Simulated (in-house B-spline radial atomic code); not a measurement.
Checks on a self-consistent run for the einsteinium ion Es⁴⁺, [Rn] (5f5/2)6 (5f7/2)2 (10d3/2)1. Computed with a B-spline radial code for spherical atoms: Dirac-Hartree-Fock, average of the jj configuration, Fermi nucleus of rms radius 5.85048 fm.

| orbital | q | ε (Eh) | <1/r> | <r²> | small-component weight |
| --- | --- | --- | --- | --- | --- |
| 1s1/2 | 2 | -5127.72636 | 140.529 | 0.000211476 | 0.15142 |
| 2s1/2 | 2 | -994.82672 | 36.1679 | 0.0030736 | 0.036254 |
| 2p1/2 | 2 | -961.01919 | 36.1457 | 0.00208322 | 0.036457 |
| 2p3/2 | 4 | -756.89905 | 24.8112 | 0.00323717 | 0.029826 |
| 3s1/2 | 2 | -262.06734 | 13.0426 | 0.0199311 | 0.01259 |
| 3p1/2 | 2 | -246.62336 | 12.9487 | 0.017785 | 0.012556 |
| 3p3/2 | 4 | -198.23844 | 9.95106 | 0.023786 | 0.01062 |
| 3d3/2 | 4 | -174.36532 | 9.8325 | 0.0177322 | 0.010473 |
| 3d5/2 | 6 | -165.02179 | 9.27732 | 0.0193026 | 0.010011 |
| 4s1/2 | 2 | -73.08976 | 5.58341 | 0.0909951 | 0.0046766 |
| 4p1/2 | 2 | -65.91591 | 5.475 | 0.089979 | 0.0045797 |
| 4p3/2 | 4 | -52.68457 | 4.47645 | 0.114984 | 0.003881 |
| 4d3/2 | 4 | -41.38395 | 4.29568 | 0.112403 | 0.0036505 |
| 4d5/2 | 6 | -38.99499 | 4.10001 | 0.120057 | 0.0034778 |
| 4f5/2 | 6 | -24.12592 | 3.84996 | 0.109209 | 0.0031173 |
| 4f7/2 | 8 | -23.41711 | 3.77129 | 0.113164 | 0.0030375 |
| 5s1/2 | 2 | -19.17221 | 2.50147 | 0.377967 | 0.0015675 |
| 5p1/2 | 2 | -16.19981 | 2.38743 | 0.40519 | 0.0014644 |
| 5p3/2 | 4 | -12.73252 | 2.02392 | 0.51223 | 0.0012198 |
| 5d3/2 | 4 | -8.36064 | 1.80044 | 0.625141 | 0.0010004 |
| 5d5/2 | 6 | -7.60000 | 1.73091 | 0.664691 | 0.00094796 |
| 5f5/2 | 6 | -2.79193 | 1.29914 | 1.17038 | 0.00056638 |
| 5f7/2 | 2 | -2.64473 | 1.26566 | 1.23783 | 0.00054253 |
| 6s1/2 | 2 | -4.72422 | 1.07992 | 1.73581 | 0.00041052 |
| 6p1/2 | 2 | -3.70568 | 0.995773 | 2.02142 | 0.00036045 |
| 6p3/2 | 4 | -2.98720 | 0.834687 | 2.67152 | 0.0002681 |
| 10d3/2 | 1 | -0.25005 | 0.0956017 | 234.672 | 1.0482e-05 |

Electron-electron repulsion V_ee = 11783.5509 hartree.

What total energy follows from the eigenvalues?

The eigenvalues count the repulsion twice, so E = Σqε - V_ee = -22164.832 - 11783.551 = -33948.383 hartree; the run printed -33948.383.

Does the Dirac virial theorem hold?

For a point nucleus E = -2c²Σq·w, with w the small-component weight. Here Σq·w = 0.90255 and c = 137.0360, so the ratio E/(-2c²Σq·w) is 1.001489; the finite nucleus accounts for the departure from 1.

What diamagnetic shielding (Lamb formula) and susceptibility (Langevin formula) do the radii give?

σ = (α²/3)Σq<1/r> = 900.158/(3·137.036²) = 15978 ppm, and χ = -0.79199×10⁻⁶·Σq<r²> = -218.9×10⁻⁶ cm³/mol with Σq<r²> = 276.41 bohr². Both are non-relativistic formulas without the paramagnetism of open shells; for so heavy an element the full relativistic shielding is larger by tens of per cent and can be twice as large.

Cost: the calculation behind this took 1.8 s of wall time on one thread (processor not recorded).
